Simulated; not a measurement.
Gas-phase electronic energies from the program, PBE0-D4/def2-TZVP geometries. CCSD(T)/CBS is the MP2 limit (def2-TZVPP, def2-QZVPP) plus CCSD(T) − MP2 in def2-TZVPP, frozen cores. This one scheme is used for every species. Functionals use def2-TZVPP. B3LYP here is the variant with VWN-RPA as its local correlation; programs differ in this. One conformer a species, not always the lowest.

`B[SiH2]CS[SiH3]` + H–F → `B[SiH2]F` + `CS[SiH3]`  (ligand exchange at the Si–C bond)

Task: Is it downhill or uphill in electronic energy at CCSD(T)/CBS, and by how much? (Estimate.)

Result: Computed: Downhill: ΔE = -131.8 kJ/mol.

Task: What do these levels give: LDA (SPW92), revPBE-D4, r2SCAN0-D4, ωB97M-V, revPBE, r2SCAN, B3LYP, RPA@PBE/def2-TZVPP, MP2/def2-TZVPP, CCSD/def2-TZVPP, HF/def2-QZVPP, MP2/CBS(def2)? (An estimate is asked.)

Result: Computed: LDA (SPW92) -122.9, revPBE-D4 -119.8, r2SCAN0-D4 -138.0, ωB97M-V -137.4, revPBE -137.4, r2SCAN -142.4, B3LYP -153.7, RPA@PBE/def2-TZVPP -133.9, MP2/def2-TZVPP -131.1, CCSD/def2-TZVPP -138.3, HF/def2-QZVPP -171.5, MP2/CBS(def2) -130.1 kJ/mol.

Task: What do rigid-rotor, harmonic-oscillator terms from PBE0-D4/def2-TZVP frequencies (298.15 K, 1 bar) make of the CCSD(T)/CBS value? (Estimate.)

Result: Computed: ΔZPE = +7.9 kJ/mol, ΔH = -128.3 kJ/mol, ΔS = 9 J/(mol·K), ΔG = -131.0 kJ/mol. Modes under 50 cm⁻¹ make the entropy rough.

Largest T1 diagnostic among the species: 0.012.

From BLYP to BHLYP (50 % exact exchange), in def2-TZVPP and without D4, ΔE moves by −3.7 kJ/mol. Leaving LDA and LC-ωPBE aside and taking each functional with its dispersion term where it has one, the values, not all of them listed here, spread over 27.1 kJ/mol, from B2PLYP to revPBE-D4. LDA lies +10.5 kJ/mol from PBE without D4. The D4 term adds +14.8 kJ/mol with B3LYP and +8.4 kJ/mol with PBE0; it sums over pairs of atoms, weighted by their polarisabilities, and B3LYP, whose exchange is more repulsive, gets the larger term.

Wall-clock times of runs on species here (2 to 14 atoms): CCSD(T)/def2-QZVPP single point, 0.75 s on 2 threads; LC-wPBE/def2-TZVPP single point (3 runs), 1.1 to 3.3 s each on 2 to 4 threads; wB97M-V/def2-TZVPP single point (4 runs), 0.55 to 15 s each on 2 to 4 threads; PBE0-D4/def2-TZVP vibrational analysis (4 runs), 1.2 s to 3.7 min each on 2 to 4 threads. They ran on Arm Neoverse V2 or Intel Xeon Platinum 8488C (where recorded). Some hosts were shared with other jobs. The program was a development build.
